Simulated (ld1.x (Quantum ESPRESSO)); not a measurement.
# protactinium (Pa): TM pseudisation with PBE, scalar-relativistic reference atom.

The input file (ld1.x (Quantum ESPRESSO) 7.5):

```
&input
   title='Pa', zed=91., rel=1, dft='PBE', iswitch=3,
   config='[Rn] 5f1.5 6d1.5 7s2 7p0',
   nld=4, rlderiv=4.45, eminld=-5.0, emaxld=5.0, deld=0.02
 /
 &inputp
   pseudotype=2, tm=.true., lloc=2,
   nlcc=.true., new_core_ps=.true., rcore=0.80,
   file_pseudopw='Pa.UPF', file_wfcaegen='ae.wfc', file_wfcncgen='nc.wfc', file_beta='beta', file_chi='chi'
 /
4
6S  1  0   2.00   0.00  1.45  1.45  0.0
6P  2  1   6.00   0.00  3.00  3.00  0.0
5F  4  3   1.50   0.00  1.10  1.10  0.0
6D  3  2   1.50   0.00  4.10  4.10  0.0
 &test
   configts(1)='5f1.5 6s2 6p6 6d1.5 7s2 7p0'
 /
```

Command:

```bash
ld1.x < Pa.in > Pa.out
```

Output (shortened: banner, matrices, multipoles, cross overlaps and the repeated all-electron block are left out):

```
[... start of the log left out ...]

      Wfc   6S  rcut= 1.439  Using Troullier-Martins method

      Wfc   6P  rcut= 2.972  Using Troullier-Martins method

      Wfc   5F  rcut= 1.093  Using Troullier-Martins method

     ------------------- End of pseudopotential generation -------------------

     Computing logarithmic derivative in   4.46117

       Warning: n=4, l=3 expected 0 nodes, found 1
       Setting wfc to zero for this iteration
       (This warning will only be printed once per wavefunction)

       Warning: n=1, l=0 expected 0 nodes, found 1
       Setting wfc to zero for this iteration
       (This warning will only be printed once per wavefunction)

       Warning: n=2, l=1 expected 0 nodes, found 1
       Setting wfc to zero for this iteration
       (This warning will only be printed once per wavefunction)

       Warning: n=2, l=0 expected 1 nodes, found 2
       Setting wfc to zero for this iteration
       (This warning will only be printed once per wavefunction)

     [... 2 repeated lines left out ...]
       (This warning will only be printed once per wavefunction)

 %%%%%%%%%%%%%%%%%%%%%%%%%%%%%%%%%%%%%%%%%%%%%%%%%%%%%%%%%%%%%%%%%%%%%%%%%%%%%%
     Error in routine run_pseudo (1):
     Errors in PS-KS equation
 %%%%%%%%%%%%%%%%%%%%%%%%%%%%%%%%%%%%%%%%%%%%%%%%%%%%%%%%%%%%%%%%%%%%%%%%%%%%%%

     stopping ...
```

The run stopped because the pseudo-atom solver did not find the valence states with the expected number of nodes, which is the usual sign of a ghost state.

The run took about 2.1 s on one core of a shared server CPU.
